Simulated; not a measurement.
`[F][Sn]([F])([F])[Br]` and `FC(F)(F)Br` differ in one element.

PBE0-D4/def2-TZVP geometries, multiplicity 1.

Elements past krypton have def2 core potentials. Scalar relativity is left out up to krypton.

```
                               property  `[F][Sn]([F])([F])[Br]`
     LUMO energy (PBE0/def2-TZVPP) / eV                    -3.44
     HOMO energy (PBE0/def2-TZVPP) / eV                    -9.94
  HOMO–LUMO gap (B3LYP/def2-TZVPP) / eV                     5.87
  LUMO energy (ωB97M-V/def2-TZVPP) / eV                    -1.34
      HOMO energy (PBE/def2-TZVPP) / eV                    -8.55
HOMO–LUMO gap (ωB97M-V/def2-TZVPP) / eV                    10.86
```

Q: What does the change do to each property? (Estimate.)

A: the program gave:
```tsv
property	`FC(F)(F)Br`	shift
LUMO energy (PBE0/def2-TZVPP) / eV	-0.88	2.56
HOMO energy (PBE0/def2-TZVPP) / eV	-9.19	0.75
HOMO–LUMO gap (B3LYP/def2-TZVPP) / eV	7.70	1.83
LUMO energy (ωB97M-V/def2-TZVPP) / eV	1.32	2.66
HOMO energy (PBE/def2-TZVPP) / eV	-7.75	0.80
HOMO–LUMO gap (ωB97M-V/def2-TZVPP) / eV	12.80	1.94
```

With PBE0 the HOMO rises by 0.75 eV and the LUMO rises by 2.56 eV, so the gap widens by about 1.81 eV. PBE moves the HOMO by 0.80 eV and ωB97M-V by 0.71 eV.

B3LYP here is the variant with VWN-RPA as its local correlation; programs differ in this.

Spin–orbit coupling is left out; it splits and shifts lone-pair levels of the heavy atoms by tenths of an eV.

Positive LUMOs are unbound, so they and the gaps depend on the basis.

Wall times of runs on species here (5 atoms): PBE0-D4/def2-TZVPP single point (2 runs), 1.4 to 2.8 s each; B97M-V/def2-TZVPP single point (2 runs), 3.7 to 6.5 s each; wB97M-V/def2-TZVPP single point (2 runs), 5.5 to 10 s each; PBE0-D4/def2-TZVP relaxation (2 runs), 11 to 22 s each; PBE0-D4/def2-TZVP vibrational analysis (2 runs), 26 to 88 s each. They ran on 4 threads of Arm Neoverse V1 or Arm Neoverse V2. The hosts were shared, and the program was a development build.
